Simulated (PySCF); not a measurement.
**Po (polonium, neutral) across methods**

[Xe] 4f14 5d10 6s1 6p5, high-spin 3P determinant (an excited configuration). Computed with PySCF 2.14 in aug-cc-pwCVDZ-PP with ECP60MDF, with scalar relativity through the core potential.

```csv
method,E (hartree),mean ε 6s α (eV),mean ε 6p α (eV),mean ε 6p β (eV),Σ⟨r²⟩ (bohr²),⟨S²⟩
wB97M-V,-237.3057,-23.100,-10.041,-8.220,71.78,2.009
r2SCAN,-237.4751,-19.300,-7.243,-5.712,71.37,2.012
PBE,-237.3912,-18.392,-6.787,-5.633,71.54,2.004
UHF,-236.28247,-25.889,-10.911,-7.358,73.43,2.045
PBE0,-237.3685,-20.458,-7.969,-6.344,71.48,2.008
B3LYP,-237.4467,-19.968,-7.637,-6.266,71.74,2.006
LDA,-237.0621,-18.630,-6.895,-5.836,71.40,2.003
HSE06,-237.3659,-19.965,-7.534,-5.990,71.60,2.007
```

Estimate the same row for r2SCANh.

E (hartree) = -237.4522; mean ε 6s α (eV) = -20.044; mean ε 6p α (eV) = -7.668; mean ε 6p β (eV) = -5.982; Σ⟨r²⟩ (bohr²) = 71.41; ⟨S²⟩ = 2.014.

Energies and moments cover only the electrons outside the core potential. Spin-orbit coupling, absent here, splits the open shell strongly.
